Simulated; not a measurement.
Input (CCSD(T)/def2-SVP):

Input:
```yaml
crystal:
  periodic: [false, false, false]
  atoms:
    - {symbol: Si, position_ang: [0.11136034, -0.08220749, 1.48821560]}
    - {symbol: I, position_ang: [1.08590198, 1.75680104, -0.18246921]}
    - {symbol: I, position_ang: [-1.11531792, -1.73508585, -0.21064434]}
basis:
  gaussian:
    orbitals: def2-SVP
total_charge: -1
magnetization: {spin_polarized: true, initial_magnetization: 1}
correlation: {method: ccsd_t, electrons: outside_noble_gas}
```

Output:

```
Functional definition: HF
integrals: 0.09 GiB planned
840 factors; integrals over basis functions are off by at most 2.9e-4 eV
mean field: 0.42 GiB planned
mean field evaluation 1: about -24006.4348 eV, gradient 8.9e0 eV
mean field evaluation 2: about -24006.4853 eV, gradient 8.9e0 eV
mean field evaluation 4: about -24007.2154 eV, gradient 1.2e0 eV
mean field evaluation 8: about -24007.2517 eV, gradient 1.0e-1 eV
mean field evaluation 16: about -24007.0337 eV, gradient 4.0e0 eV
mean field evaluation 32: about -24005.0689 eV, gradient 4.5e-2 eV
mean field evaluation 64: about -24005.0684 eV, gradient 1.3e-1 eV
mean field -24007.25231262 eV, -882.2502497886 hartree, gradient 1.5e-6 eV, S^2 0.772464; 2 other end points of the search recorded, 0 dependent functions left out
determinant -24007.25231262 eV, -882.2502497886 hartree, with singles and doubles -24015.22646039 eV, -882.5432943144 hartree
determinant -24005.06895360 eV, -882.1700128248 hartree, with singles and doubles -24013.21507166 eV, -882.4693771416 hartree
determinant -24004.71674660 eV, -882.1570694562 hartree, with singles and doubles -24012.86334190 eV, -882.4564513113 hartree
23 core orbitals not correlated
reference -24007.25231262 eV, -882.2502497886 hartree; 10, 9 occupied and 37, 38 virtual orbitals, 840 factors
second order -7.14414614 eV of doubles, -0.00000000 eV of singles
coupled cluster: 0.18 GiB planned
cycle   1  -7.97438575 eV  change   -2.4e-4 eV  update   9.4e-4
cycle   2  -7.97445478 eV  change   -6.9e-5 eV  update   6.4e-4
cycle   3  -7.97447622 eV  change   -2.1e-5 eV  update   3.0e-4
cycle   4  -7.97446826 eV  change    8.0e-6 eV  update   1.1e-4
cycle   5  -7.97457418 eV  change   -1.1e-4 eV  update   2.7e-5
cycle   6  -7.97460862 eV  change   -3.4e-5 eV  update   9.3e-6
cycle   7  -7.97460570 eV  change    2.9e-6 eV  update   2.8e-6
perturbative correction -0.20868942 eV, -0.0076691947 hartree
Total energy: -24015.43560774 eV, -882.5509803374 hartree
```
